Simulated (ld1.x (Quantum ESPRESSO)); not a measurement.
**Pseudopotential generation for samarium (Sm): TM, LDA (PZ), scalar-relativistic.**

The input file (ld1.x (Quantum ESPRESSO) 7.5):

```
&input
   title='Sm', zed=62., rel=1, dft='PZ', iswitch=3,
   config='[Xe] 4f6 5d0 6s1 6p0',
   nld=4, rlderiv=4.25, eminld=-4.0, emaxld=5.0, deld=0.02
 /
 &inputp
   pseudotype=2, tm=.true., lloc=-2, rcloc=1.95,
   nlcc=.true.,
   file_pseudopw='Sm.UPF', file_wfcaegen='ae.wfc', file_wfcncgen='nc.wfc', file_beta='beta', file_chi='chi'
 /
4
6S  1  0   1.00   0.00  3.35  3.35  0.0
5P  2  1   6.00   0.00  2.30  2.30  0.0
5D  3  2   0.00   0.00  3.90  3.90  0.0
4F  4  3   6.00   0.00  1.25  1.25  0.0
 &test
   configts(1)='4f6 5p6 5d0 6s1 6p0'
 /
```

Command:

```bash
ld1.x < Sm.in > Sm.out
```

The program printed (shortened: banner, matrices, multipoles, cross overlaps and the repeated all-electron block are left out):

```
[... start of the log left out ...]

     ------------------------ End of All-electron run ------------------------

     --------------------- Generating NC pseudopotential ---------------------

      Generating local potential from pseudized AE potential:
      Matching radius rcloc =   1.9500
      Enforcing V''(0)=0 (lloc=-2)

      Local pseudo, rcloc= 1.960 Estimated cut-off energy=     8.28 Ry

      Computing core charge for nlcc:

       r > 0.95 : true rho core
       r < 0.95 : rho core = a sin(br)/r    a=  24.15  b=   2.77

      Integrated core pseudo-charge :  12.36

      Wfc   6S  rcut= 3.313  Using Troullier-Martins method

      Wfc   5P  rcut= 2.277  Using Troullier-Martins method

      Wfc   5D  rcut= 3.947  Using Troullier-Martins method

      Wfc   4F  rcut= 1.250  Using Troullier-Martins method

     ------------------- End of pseudopotential generation -------------------

     Computing logarithmic derivative in   4.22760

 %%%%%%%%%%%%%%%%%%%%%%%%%%%%%%%%%%%%%%%%%%%%%%%%%%%%%%%%%%%%%%%%%%%%%%%%%%%%%%
     Error in routine run_pseudo (1):
     Errors in PS-KS equation
 %%%%%%%%%%%%%%%%%%%%%%%%%%%%%%%%%%%%%%%%%%%%%%%%%%%%%%%%%%%%%%%%%%%%%%%%%%%%%%

     stopping ...
```

The run stopped because the pseudo-atom solver did not find the valence states with the expected number of nodes, which is the usual sign of a ghost state.

The run took about 0.45 s on one core of a shared server CPU.
